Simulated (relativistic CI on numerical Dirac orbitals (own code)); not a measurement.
## Energy levels of Cn95+

Calculated at this level of theory: Dirac-Coulomb-Breit CI, separate exchange-only KLI orbitals for each configuration, a model potential for QED, unscaled Slater integrals (own radial code, finite nucleus).

Configurations in the expansion (outside the closed core [Ne]): 3s²3p⁵, 3s²3p⁴3d, 3s3p⁶, 3s3p⁵3d, 3s3p⁴3d², 3p⁶3d, 3s²3p⁴4s, 3s²3p³3d4p, 3s²3p⁴4p, 3s3p⁴3d4s, 3s²3p⁴4d, 3p⁶4s, 3s²3p⁴4f, 3s²3p³3d4s, 3s²3p²3d²4s, 3s3p³3d²4s, 3s²3p²3d4s², 3s²3p²3d4s4p, 3s²3p²3d4s4d. Double excitations out of closed p, d and f shells are left out; levels of such configurations are missing from the list, as are those of other unlisted configurations, and high levels can miss mixing partners.

The lowest level is 3s²3p⁵ ²P°3/2, with 100 % of that term; Hund's rules for 3s²3p⁵ give ²P° with J = 3/2, in agreement.

| No. | Configuration | Term | J | E (Ry) | % | Next component (%) | Landé g |
| --- | --- | --- | --- | --- | --- | --- | --- |
| 1 | 3s²3p⁵ | ²P° | 3/2 | 0.000 | 100 |  | 1.299 |
| 2 | 3s²3p⁴3d | ²D | 3/2 | 29.595 | 34 | 33 ⁴D | 1.155 |
| 3 | 3s²3p⁴3d | ⁴D | 5/2 | 30.449 | 31 | 29 ²F | 1.115 |
| 4 | 3s²3p⁴3d | ²F | 7/2 | 30.507 | 38 | 30 ²G | 1.073 |
| 5 | 3s²3p⁴3d | ⁴P | 1/2 | 30.581 | 53 | 24 ²P | 1.796 |
| 6 | 3s²3p⁴3d | ²D | 3/2 | 33.343 | 66 | 18 ⁴F | 0.801 |
| 7 | 3s²3p⁴3d | ²F | 7/2 | 68.780 | 50 | 41 ⁴D | 1.223 |
| 8 | 3s²3p⁴3d | ⁴F | 9/2 | 68.933 | 67 | 33 ²G | 1.227 |
| 9 | 3s²3p⁴3d | ²P | 1/2 | 70.308 | 65 | 21 ²S | 1.038 |
| 10 | 3s²3p⁴3d | ²D | 5/2 | 72.770 | 56 | 22 ⁴P | 1.184 |
| 11 | 3s²3p⁴3d | ²P | 3/2 | 73.696 | 46 | 33 ²D | 1.187 |
| 12 | 3s²3p⁴3d | ²D | 5/2 | 74.241 | 66 | 19 ⁴D | 1.186 |
| 13 | 3s²3p⁵ | ²P° | 1/2 | 216.613 | 100 |  | 0.613 |
| 14 | 3s3p⁶ | ²S | 1/2 | 242.957 | 54 | 18 3s²3p⁴3d ⁴D | 1.449 |
| 15 | 3s²3p⁴3d | ⁴D | 1/2 | 244.976 | 62 | 18 3s3p⁶ ²S | 0.621 |
| 16 | 3s²3p⁴3d | ⁴F | 3/2 | 245.846 | 38 | 29 ⁴D | 0.862 |
| 17 | 3s²3p⁴3d | ²G | 7/2 | 246.494 | 60 | 25 ²F | 0.973 |
| 18 | 3s²3p⁴3d | ⁴F | 5/2 | 246.535 | 50 | 37 ²F | 0.950 |
| 19 | 3s²3p⁴3d | ²D | 5/2 | 251.047 | 40 | 32 ²F | 1.093 |
| 20 | 3s²3p⁴3d | ²D | 3/2 | 251.617 | 35 | 33 ²P | 1.173 |
| 21 | 3s²3p⁴3d | ²P | 1/2 | 253.426 | 31 | 27 3s3p⁶ ²S | 1.700 |
| 22 | 3s3p⁵3d | ⁴P° | 1/2 | 273.337 | 86 | 11 ⁴D° | 2.273 |
| 23 | 3s3p⁵3d | ⁴P° | 3/2 | 274.725 | 44 | 41 ⁴D° | 1.341 |
| 24 | 3s3p⁵3d | ²F° | 7/2 | 275.365 | 50 | 43 ⁴F° | 1.167 |
| 25 | 3s3p⁵3d | ⁴D° | 5/2 | 275.369 | 39 | 28 ⁴F° | 1.176 |
| 26 | 3s3p⁵3d | ²P° | 1/2 | 279.576 | 70 | 29 ⁴D° | 0.452 |
| 27 | 3s3p⁵3d | ²F° | 5/2 | 279.624 | 63 | 18 ²D° | 0.950 |
| 28 | 3s3p⁵3d | ²D° | 3/2 | 280.175 | 58 | 15 ⁴F° | 0.878 |
| 29 | 3s²3p⁴3d | ⁴D | 7/2 | 284.362 | 48 | 37 ⁴F | 1.282 |
| 30 | 3s²3p⁴3d | ²P | 3/2 | 285.544 | 50 | 21 ⁴P | 1.285 |
| 31 | 3s²3p⁴3d | ²G | 9/2 | 285.752 | 67 | 33 ⁴F | 1.150 |
| 32 | 3s²3p⁴3d | ²F | 5/2 | 286.027 | 45 | 20 ²D | 1.087 |
| 33 | 3s²3p⁴3d | ²D | 5/2 | 286.777 | 47 | 37 ⁴P | 1.267 |
| 34 | 3s²3p⁴3d | ²F | 7/2 | 287.688 | 73 | 16 ⁴F | 1.122 |
| 35 | 3s²3p⁴3d | ²D | 3/2 | 290.919 | 61 | 21 ²P | 0.899 |
| 36 | 3s²3p⁴3d | ²P | 1/2 | 291.444 | 57 | 37 ²S | 1.183 |
| 37 | 3s3p⁴3d² | ⁶D | 1/2 | 302.248 | 42 | 34 ⁴P | 2.401 |
| 38 | 3s3p⁴3d² | ⁶D | 3/2 | 303.189 | 28 | 21 ⁴D | 1.348 |
| 39 | 3s3p⁴3d² | ⁴F | 5/2 | 303.565 | 20 | 18 ⁶F | 1.185 |
| 40 | 3s3p⁴3d² | ⁴F | 7/2 | 303.645 | 21 | 17 ⁴G | 1.156 |
| 41 | 3s3p⁴3d² | ²G | 9/2 | 304.581 | 24 | 23 ⁴F | 1.145 |
| 42 | 3s3p⁴3d² | ⁴P | 5/2 | 306.887 | 31 | 20 ²D | 1.407 |
| 43 | 3s3p⁴3d² | ⁴F | 3/2 | 307.912 | 57 | 22 ²D | 0.526 |
| 44 | 3s3p⁴3d² | ⁴D | 1/2 | 309.318 | 47 | 31 ²P | 0.479 |
| 45 | 3s3p⁴3d² | ²G | 7/2 | 309.647 | 32 | 20 ²F | 0.946 |
| 46 | 3s3p⁴3d² | ²F | 5/2 | 309.675 | 24 | 23 ⁴F | 1.057 |
| 47 | 3s3p⁴3d² | ²F | 5/2 | 309.814 | 29 | 20 ⁴F | 0.946 |
| 48 | 3s3p⁴3d² | ⁴F | 3/2 | 310.181 | 29 | 25 ²D | 0.853 |
| 49 | 3s3p⁵3d | ⁴F° | 9/2 | 312.605 | 100 |  | 1.299 |
| 50 | 3s3p⁴3d² | ⁴P | 1/2 | 312.914 | 40 | 23 ²S | 1.866 |
| 51 | 3s3p⁴3d² | ²P | 3/2 | 313.258 | 25 | 25 ²D | 1.155 |
| 52 | 3s3p⁵3d | ²D° | 5/2 | 314.701 | 45 | 38 ⁴P° | 1.316 |
| 53 | 3s3p⁵3d | ⁴D° | 7/2 | 315.161 | 61 | 31 ²F° | 1.292 |
| 54 | 3s3p⁵3d | ²D° | 3/2 | 316.665 | 49 | 32 ²P° | 1.068 |
| 55 | 3s3p⁵3d | ²F° | 7/2 | 318.793 | 73 | 17 ⁴F° | 1.155 |
| 56 | 3s3p⁵3d | ²D° | 5/2 | 320.044 | 60 | 25 ²F° | 1.113 |
| 57 | 3s3p⁵3d | ²P° | 1/2 | 320.319 | 79 | 13 ⁴D° | 0.723 |
| 58 | 3s3p⁵3d | ²P° | 3/2 | 321.860 | 68 | 13 ⁴P° | 1.289 |
| 59 | 3s3p⁴3d² | ⁶F | 9/2 | 340.945 | 29 | 19 ⁴G | 1.279 |
| 60 | 3s3p⁴3d² | ⁶G | 11/2 | 341.281 | 38 | 27 ⁴G | 1.235 |
| 61 | 3s3p⁴3d² | ⁶F | 7/2 | 341.790 | 22 | 20 ⁴D | 1.324 |
| 62 | 3s3p⁴3d² | ⁴P | 5/2 | 342.179 | 25 | 19 ⁴D | 1.508 |
| 63 | 3s3p⁴3d² | ⁶D | 7/2 | 342.513 | 31 | 22 ⁴D | 1.437 |
| 64 | 3s3p⁴3d² | ⁶D | 9/2 | 342.708 | 29 | 27 ⁴F | 1.262 |
| 65 | 3s3p⁴3d² | ⁴H | 13/2 | 343.204 | 59 | 25 ²I | 1.183 |
| 66 | 3s3p⁴3d² | ⁴G | 11/2 | 343.407 | 45 | 24 ²H | 1.167 |
| 67 | 3s3p⁴3d² | ⁴F | 3/2 | 344.970 | 40 | 32 ²D | 0.808 |
| 68 | 3s3p⁴3d² | ⁴D | 1/2 | 345.049 | 65 | 17 ²P | 0.216 |
| 69 | 3s3p⁴3d² | ⁴F | 5/2 | 345.914 | 21 | 20 ²F | 1.189 |
| 70 | 3s3p⁴3d² | ⁴D | 3/2 | 346.370 | 34 | 20 ²D | 1.057 |

Energies count from the lowest computed level; ° marks odd parity.

The mean weight of the leading LS term, summed over parents, in these 70 levels is 49 %, and that of the leading jj configuration (from the same eigenvectors) 98 %, so jj coupling describes them better and the LS labels are nominal.

At this charge energies of transitions that change n are usually good to better than 1 %, and those within a shell (Δn = 0) to a few per cent.

LS names give the leading component of a level, which can be under half, so a name can repeat, a term be missing and a line seem to break the LS rules.

Run time: the calculation behind this took 1.1 s of wall time on one thread of Intel Xeon 6975P-C (Granite Rapids). The host was shared with other jobs.
